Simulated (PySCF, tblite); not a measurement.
A complex of MgCl2 and methanimine

A gas-phase complex of MgCl2 and methanimine; neutral, singlet. The structure comes from a short search (6 tight-binding starts) and was relaxed by PBE0-D3(BJ)/def2-SVPD; another way of binding may lie lower. Frequencies by PBE0-D3(BJ)/def2-SVPD show no clear imaginary mode.

Parts: 1 = MgCl2 ([Cl][Mg][Cl]), atoms 1–3; 2 = methanimine (C=N), atoms 4–8.

```xyz
8

Cl   -1.465    0.187    1.442
Mg    0.550   -0.022    0.494
Cl    1.846   -0.078   -1.346
C     3.227   -0.402    1.808
N     1.984   -0.270    2.034
H     3.570   -0.391    0.765
H     3.963   -0.524    2.614
H     1.721   -0.288    3.019
```
Atoms count from 1 in this order.

Contacts between parts, classed by geometry: Mg2···N5 2.118 Å (ion contact); H6···Cl3 2.744 Å (C–H hydrogen bond, 122°).

Deforming the relaxed parts to their shape here costs 4.5 kcal/mol, which the interaction energies leave out.

Interaction energies are complex less parts, with the parts frozen as they stand in it; counterpoise-corrected, in kcal/mol (PySCF).

**Question.** Give the interaction energy at each level run.

**Answer.** 
| level | interaction | superposition error removed |
| --- | --- | --- |
| wB97M-D3(BJ)/def2-TZVPD | -35.52 | -0.40 |
| PBE0-D3(BJ)/def2-TZVPD | -36.23 | -0.42 |

**Question.** What holds them together? Decompose the wB97M-D3(BJ)/def2-TZVPD energy: frozen parts, their antisymmetrised product, then relaxation.

**Answer.** electrostatic -50.2, Pauli repulsion +35.3, orbital relaxation -18.9, dispersion correction -2.2 kcal/mol, which sum to the value before the counterpoise correction; the Pauli term holds the exchange-correlation of the frozen density too. Of the attraction, 70 % is electrostatic, 26 % is orbital relaxation, 3 % is dispersion correction.

The parts were also relaxed and run alone, at the levels used for the complex: shieldings by PBE0/pcSseg-2.

Values alone: C4–H6 bond (Å): 1.100; shielding of Mg2 (ppm): 505.7; shielding of N5 (ppm): -129.3; shielding of H6 (ppm): 23.38; shielding of Cl3 (ppm): 1068.7.

**Question.** What does binding change?

**Answer.** 
```csv
property,alone,in the complex,change
C4–H6 bond (Å),1.100,1.098,-0.002
shielding of Mg2 (ppm),505.7,507.1,+1.3
shielding of N5 (ppm),-129.3,-49.2,+80.1
shielding of H6 (ppm),23.38,22.39,-0.99
shielding of Cl3 (ppm),1068.7,1069.2,+0.5
```

**Question.** What are the binding energy from relaxed parts (wB97M-D3(BJ)/def2-TZVPD), and ΔH and ΔG of association at 298.15 K and 1 atm?

**Answer.** -31.01 kcal/mol, -28.93 with zero-point energy; ΔH -29.4 and ΔG -19.9 kcal/mol, from harmonic vibrations by PBE0-D3(BJ)/def2-SVPD with low modes damped.

The 4 runs behind this took 9.3 min in all, one thread each of Arm Neoverse V1 on a shared host, launched as `OMP_NUM_THREADS=1 python cluster_run.py task.json out`.
